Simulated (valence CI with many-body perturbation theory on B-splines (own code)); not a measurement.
**A CI+MBPT run for Hs²⁶⁺**

Computed by valence CI with perturbative core correlation (CI+MBPT): four valence electrons over a frozen Dirac-Fock core [Xe] 4f14 5d10, radial functions for each j: 7 s, 7 p, 7 d, 7 f, 4 g, 2 h, with the one-electron correlation potential Σ1 (screened to all orders), the two-electron term Σ2, the three-electron term Σ3, Breit, model QED; selected single and double excitations, second order for the rest, scaled by the run's own slope (own B-spline code, finite nucleus).

Command, and the settings that its task file holds:

```sh
python run_cv.py task.json out
```

```
atom Hs  Z=108  mass_number=269  rms_radius_fm=5.9666
core [Xe] 4f14 5d10
valence 5f2 6s2
avg = 1
basis = M
beyond = 1
breit = 1
cap = 32000
capref = 2200
cscale = 1
de = 0.0
dress = 0
eps = 2e-08
extrap = 1
h = 0.27
hh = 1
l2 = 3
lcore = 6
maxit = 60
n2 = 5
natural = 1
nlev = 190
nno = [4, 4, 4, 5, 3, 2]
nroot = 40
nsp = [3, 3, 3, 2, 1, 0]
pt2 = 1
qed = 1
rpa = 1
s1 = 1
s2 = 1
s3 = 1
screen = 1
tol = 2e-05
whole = 1
```

(1) Roughly how long does this run take on one core of Intel(R) Xeon(R) Processor @ 2.30GHz, and how much memory?

Log. The first blocks belong to the next ion, which gives the ionisation energy. Fields: 2J, parity (1 odd), roots, reference size, generating configurations, candidates as configurations/state functions, variational space P, stored matrix elements, Davidson steps; e2 is the range of second-order energies in hartree. The first line gives the box (bohr), its intervals, the orbitals and the steps of their self-consistent field. Window is the range of levels sought, series limit the energy at which the first omitted orbital would enter, core excitation an estimate of the first excitation out of the core, left out the lowest levels not solved, and shifts from estimates the range by which levels moved from their first estimate, all in cm⁻¹.

```
rmax 7.0 intervals 60 orbitals 61 references ['5f2 6s2', '5f3 6s', '5f4', '5f 6s2 6p', '5f2 6s 6p'] scf 4 t 1.4
2J=9 par=1 roots 2 ref 30 generators 4 cand 1806/6112 P 723/2384 nnz 0 it 4
2J=9 par=1 roots 2 ref 30 generators 10 cand 4880/15962 P 1146/3817 nnz 4e+06 it 5
   second order: generators 15 cand 5164/16649 e2 -0.00002 -0.00001
2J=7 par=0 roots 2 ref 54 generators 3 cand 2515/7730 P 1061/3121 nnz 2.3e+06 it 4
2J=7 par=0 roots 2 ref 54 generators 11 cand 6488/19885 P 1668/5191 nnz 5.7e+06 it 4
   second order: generators 19 cand 7156/22376 e2 -0.00002 -0.00001
2J=3 par=1 roots 2 ref 30 generators 6 cand 2472/5814 P 869/2273 nnz 0 it 5
2J=3 par=1 roots 2 ref 30 generators 11 cand 4623/11440 P 1379/3626 nnz 3.3e+06 it 4
   second order: generators 16 cand 5419/13354 e2 -0.00002 -0.00001
reference levels 1450, estimated 220, window 267284 1/cm; series limit 2772682, core excitation 1460787
2J=8 par=1 roots 15 ref 115 generators 6 cand 6564/56869 P 764/6379 nnz 6.5e+06 it 9
2J=8 par=1 roots 15 ref 115 generators 27 cand 23927/278166 P 3348/31999 nnz 1.3e+08 it 8
   second order: generators 52 cand 34845/423536 e2 -0.00029 -0.00008
2J=10 par=1 roots 13 ref 96 generators 8 cand 7808/63839 P 844/6391 nnz 6.3e+06 it 9
2J=10 par=1 roots 13 ref 96 generators 25 cand 23352/250173 P 3716/31999 nnz 1.3e+08 it 11
   second order: generators 55 cand 34741/412027 e2 -0.00028 -0.00007
2J=8 par=0 roots 21 ref 132 generators 14 cand 8886/86131 P 729/6395 nnz 8.1e+06 it 12
2J=8 par=0 roots 21 ref 132 generators 38 cand 23792/269122 P 3101/28934 nnz 1.2e+08 it 8
   second order: generators 59 cand 33997/437419 e2 -0.00042 -0.00007
2J=4 par=0 roots 19 ref 125 generators 15 cand 8900/65389 P 922/6391 nnz 7.3e+06 it 8
2J=4 par=0 roots 19 ref 125 generators 41 cand 27875/250763 P 4197/30646 nnz 1.2e+08 it 8
   second order: generators 64 cand 33094/328001 e2 -0.00013 -0.00004
2J=2 par=1 roots 9 ref 71 generators 8 cand 7753/39462 P 1331/6400 nnz 5.6e+06 it 5
2J=2 par=1 roots 9 ref 71 generators 29 cand 23526/143430 P 4814/25135 nnz 6.5e+07 it 8
   second order: generators 56 cand 32334/213360 e2 -0.00012 -0.00003
2J=4 par=1 roots 14 ref 104 generators 8 cand 8220/59624 P 921/6397 nnz 6.1e+06 it 6
2J=4 par=1 roots 14 ref 104 generators 28 cand 22377/197258 P 4163/31989 nnz 1.1e+08 it 8
   second order: generators 57 cand 33277/311510 e2 -0.00020 -0.00005
2J=6 par=1 roots 15 ref 119 generators 7 cand 8325/70255 P 804/6400 nnz 6.4e+06 it 7
...
2J=18 par=1 roots 1 ref 12 generators 3 cand 5292/38351 P 1508/7725 nnz 1.2e+07 it 5
   second order: generators 11 cand 15033/112311 e2 -0.00006 -0.00006
2J=18 par=0 roots 2 ref 9 generators 2 cand 1627/7723 P 906/6132 nnz 9.9e+06 it 4
2J=18 par=0 roots 2 ref 9 generators 6 cand 6595/53977 P 1203/8006 nnz 1.6e+07 it 4
   second order: generators 11 cand 10112/92264 e2 -0.00003 -0.00002
2J=20 par=0 roots 2 ref 3 generators 2 cand 1024/3752 P 963/4297 nnz 4.9e+06 it 4
2J=20 par=0 roots 2 ref 3 generators 5 cand 5013/35136 P 1229/5438 nnz 7.1e+06 it 4
   second order: generators 11 cand 8320/62958 e2 -0.00002 -0.00002
left out: unestimated 389344, estimated 301101, shifts from estimates -139 to 74
operators 11.1
```

The Davidson iterations converged.

The last digits are not significant, and no measured levels were compared; by estimate large intervals hold to a few tenths of a per cent, small ones and those within an open d or f shell to about a per cent. The start configuration was taken from a lighter ion of the sequence.

```
Valence energy                            : -104.5969 hartree
Ionisation energy                         : 660.91 eV
Reference configurations for the orbitals : 5f2 6s2, 5f3 6s, 5f4, 5f 6s2 6p, 5f2 6s 6p
Radial orbitals                           : 61
Box radius                                : 6.98 bohr
Largest variational space                 : 31999
Lowest levels                             : (5f5/2^3 6s) J=4 0.0, (5f5/2^3 6s) J=5 11449, (5f5/2^2 6s^2) J=4 11773, (5f5/2^2 6s^2) J=2 25884, (5f5/2^3 6s) J=1 26887, (5f5/2^3 6s) J=2 [a] 31720, (5f5/2^4) J=4 35617, (5f5/2^3 6s) J=2 [b] 41300, (5f5/2^3 6s) J=3 48072, (5f5/2^2 5f7/2 6s) J=6 [a] 49342, (5f5/2^2 5f7/2 6s) J=5 [a] 52747, (5f5/2^4) J=2 54704, (5f5/2 5f7/2 6s^2) J=5 61459, (5f5/2^2 6s^2) J=0 62234 cm⁻¹
```

Levels are named by their leading jj configuration (3d3/2^4 stands for four electrons in 3d with j = 3/2), which in mixed levels can hold well under half, so a name can repeat and another be missing. Letters in brackets count levels of one name in rising energy.

Answers

(1) 4.9 min on 1 thread of Intel(R) Xeon(R) Processor @ 2.30GHz (shared host), peak memory 1.3 GiB.
